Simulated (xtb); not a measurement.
xtb input:

```bash
xtb mol.xyz --gfn 2 --sp --chrg 0 --uhf 0
```
mol.xyz:
```
3

Ga    -0.00000000    -0.00000000    -1.81337577
O      0.00000000     0.00000000     0.00000000
Ga     0.00000000     0.00000000     1.81337577
```

**Question.** Predict the final energy.

**Answer.** -6.59203 Eh (GFN2-xTB).
